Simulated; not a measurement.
Reaction (hydrogenolysis of the Si–F bond): `O=C1O[SiH]1F` + H₂ → `O=C1O[SiH2]1` + H–F

Isolated molecules relaxed with PBE0-D4/def2-TZVP; ΔE leaves out vibrations. CBS: MP2 limit from def2 TZ/QZ plus the TZ coupled-cluster correction, frozen cores. This one scheme is used for every species.

| species | CCSD(T)/CBS(def2) energy (Eh) |
| --- | --- |
| `O=C1O[SiH]1F` | -577.91535 |
| H₂ | -1.17544 |
| `O=C1O[SiH2]1` | -478.64895 |
| H–F | -100.39570 |

Work out ΔE.

ΔE = (-478.64895) + (-100.39570) − (-577.91535) − (-1.17544) = 0.04614 Eh = +1.26 eV.

Largest T1 diagnostic among the species: 0.019.

From r2SCAN to r2SCAN0 (25 % exact exchange), in def2-TZVPP and without D4, ΔE moves by −0.05 eV. At CCSD(T), def2-SVP lies −0.18 eV from the extrapolated value and def2-TZVPP −0.00 eV.

Wall times of runs on species here: PBE0-D4/def2-TZVP vibrational analysis (4 runs), 0.15 to 88 s each. They ran on 2 threads of Arm Neoverse V1 (where recorded). Some shared hosts; development build.
